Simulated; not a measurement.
Species: Tb53+. Configuration: [Ne] 3s2.

Calculated with a radial shooting solver on a logarithmic mesh with Libxc functionals: scalar-relativistic Kohn-Sham, BP86, spin-polarised, spherical densities, point nucleus.

Energy parts (eV):
| part | energy |
|---|---|
| total | -236697.68 |
| kinetic | 259811.43 |
| electron-nucleus | -515047.87 |
| Hartree | 21924.44 |
| exchange-correlation | -3385.68 |

Orbitals (lengths in bohr, moments of r in powers of bohr):
| orbital | occ. | eigenvalue (eV) | <r> | <r^4> |
|---|---|---|---|---|
| 1s | 2 | -55907.78 | 0.02149 | 1.058e-06 |
| 2s | 2 | -12412.34 | 0.09009 | 0.0001551 |
| 2p | 6 | -11493.85 | 0.07938 | 0.0001139 |
| 3s | 2 | -5074.311 | 0.2159 | 0.004095 |
| 3p | 0 | -4798.170 | 0.2099 | 0.003894 |
| 3d | 0 | -4537.087 | 0.1843 | 0.002493 |
| 4s | 0 | -2729.301 | 0.3985 | 0.04373 |
| 4f | 0 | -2458.254 | 0.3284 | 0.02131 |

The highest occupied level is 3s at -5074.3 eV. For comparison, the ionisation energy in NIST's Atomic Spectra Database is 5103 eV (theoretical). In exact Kohn-Sham theory the highest level is minus the ionisation energy, but local and semilocal functionals leave it too shallow, through self-interaction and a potential that decays too fast; potentials with the right tail come closer. The density falls to 0.001 e/bohr^3 at r = 0.59 bohr.

Run time: the run behind this needed 0.19 s of wall time on one thread (processor not recorded).
